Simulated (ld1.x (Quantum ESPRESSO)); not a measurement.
**Cutoff test, tungsten (W), TM**

tungsten (W), norm-conserving Troullier–Martins (Kleinman–Bylander form), made with ld1.x (Quantum ESPRESSO) 7.5 (PBE, scalar-relativistic). Core [Xe] 4f14, reference 5d4 6s2 6p0. Waves: 6s (bound): rc 2.10 bohr; 6p (bound, empty): rc 2.70 bohr; 5d (bound): rc 1.70 bohr. Local part: all-electron potential smoothed inside 1.65 bohr (lloc = -1). Core correction: a·sin(br)/r model core, default radius (core density twice the valence density).

The pseudo-atom Hamiltonian at the reference potential is diagonalised in spherical Bessel functions j_l(qr) that vanish at 20 bohr, with q² up to the cutoff. All-electron valence levels (Ry): 6s -0.4199, 6p -0.1001, 5d -0.3293.

Question: How do the lowest levels (Ry) of each channel move with the cutoff, and are there ghosts?

Answer:

```
cutoff (Ry)     s #1     s #2     p #1     p #2    p #3     d #1    f #1    f #2  Σ f·Δε (mRy)
          8  -2.3250  -0.3808  -0.1016   0.0495  0.1695  -0.0755  0.1094  0.2283        1093.1
         10  -3.5048  -0.4003  -0.1044   0.0491  0.1678  -0.1377  0.1094  0.2282         805.2
         15  -5.1506  -0.4158  -1.1906  -0.0998  0.0496  -0.2479  0.1094  0.2282         333.5
         18  -5.7619  -0.4182  -1.4909  -0.0999  0.0496  -0.2970  0.1094  0.2282         132.6
         21  -5.9694  -0.4182  -1.6863  -0.0999  0.0496  -0.3143  0.1094  0.2282          63.1
         30  -6.1588  -0.4190  -1.9543  -0.1000  0.0496  -0.3282  0.1094  0.2282           6.1
         35  -6.1906  -0.4195  -2.0076  -0.1000  0.0496  -0.3291  0.1094  0.2282           1.5
         40  -6.2074  -0.4196  -2.0273  -0.1000  0.0496  -0.3291  0.1094  0.2282           1.2
         45  -6.2149  -0.4196  -2.0412  -0.1000  0.0496  -0.3291  0.1094  0.2282           1.1
         55  -6.2242  -0.4198  -2.0459  -0.1000  0.0496  -0.3292  0.1094  0.2282           0.4
         60  -6.2252  -0.4198  -2.0464  -0.1000  0.0496  -0.3293  0.1094  0.2282           0.2
        400  -6.2256  -0.4199  -2.0470  -0.1000  0.0496  -0.3293  0.1094  0.2282           0.0
```

Result: ghost states, extra bound levels that the all-electron valence spectrum of the same l lacks: s at -84.7 eV, p at -27.9 eV (a true bound ghost makes a file unfit for plane-wave use); 10 mRy is reached at 30 Ry and 1 mRy at 50 Ry.

Run time: the run behind this needed 1.4 s of wall time on one thread (processor not recorded).
